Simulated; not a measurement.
Results of a calculation; reference values are marked as such.
Rh4.75+, 40.25 electrons, occupied as [Kr] 4d(up 2.25, down 2) (fractional occupations, a model configuration). Level of theory: scalar-relativistic Kohn-Sham, SCAN, spin-polarised, spherical densities, finite nucleus; meta-GGA in the generalised Kohn-Sham scheme; Fermi nuclear charge, rms radius 4.4945 fm (a radial shooting solver on a logarithmic mesh with Libxc functionals).

Normalised radial functions P(r) = r R(r), r in bohr:

r         3d down    4s up
0.003613   0.0001   0.1245
0.004705   0.0003   0.1513
0.006127   0.0006   0.1807
0.007914   0.0011   0.2098
0.01031    0.0024   0.2367
0.01342    0.0050   0.2546
0.01733    0.0100   0.2548
0.02257    0.0201   0.2265
0.02939    0.0399   0.1574
0.03796    0.0756   0.0444
0.04943    0.1413  -0.1141
0.06437    0.2536  -0.2855
0.08382    0.4315  -0.4088
0.1083     0.6784  -0.4031
0.141      0.9997  -0.2059
0.1836     1.3400   0.1622
0.2371     1.5922   0.5241
0.3088     1.6618   0.6488
0.4021     1.4717   0.3368
0.5194     1.0859  -0.3018
0.6763     0.6312  -0.9451
0.8806     0.2779  -1.1956
1.147      0.0882  -0.9711
1.481      0.0194  -0.5471
1.929      0.0023  -0.2012
2.511      0.0001  -0.0449
3.244      0.0000  -0.0058
4.224      0.0000  -0.0003

3d down: eigenvalue -372.52 eV, 0 radial nodes, <r> = 0.370 bohr, 90 % of the charge inside 0.587 bohr. 4s up: eigenvalue -150.96 eV, 3 radial nodes at r = 0.0411, 0.165, 0.465 bohr, <r> = 0.964 bohr, 90 % of the charge inside 1.39 bohr.

Time and hardware: the run behind this took 0.24 s of wall time on one thread (processor not recorded).
